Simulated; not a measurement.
Coupled-cluster diagnostics for GeCl₄.

Geometry of the singlet (PBE-D4/def2-SVP):

```xyz
5

Ge    0.0001   -0.0001    0.0000
Cl    0.7393   -1.4553    1.3949
Cl    1.6441    1.1282   -0.7961
Cl   -1.3591    1.3259    1.0021
Cl   -1.0243   -0.9988   -1.6008
```

Correlated methods freeze 29 core orbitals; core or outer-core shells of Ge are correlated, in sets that lack core-valence functions.

Estimate the CCSD(T) correlation energy, the shares of MP2 and (T), T1 and the reference's ⟨S²⟩ for: charge 0, singlet, own geometry in def2-TZVP; and the rough time on 2 threads of Arm Neoverse V1 on a shared host.


```json
{"state": "charge 0, singlet, own geometry", "basis": "def2-TZVP", "correlation (eV)": "-29.335", "MP2 share (%)": "90.6", "(T) share (%)": "4.3", "T1": "0.009", "⟨S²⟩ (pure)": "0.00 (0.00)", "wall time": "2.3 min"}
```
Customary marks for T1 are 0.02 (closed shells), 0.045 (open shells) and about 0.05 (3d metals). T1 stays under 0.02 throughout.
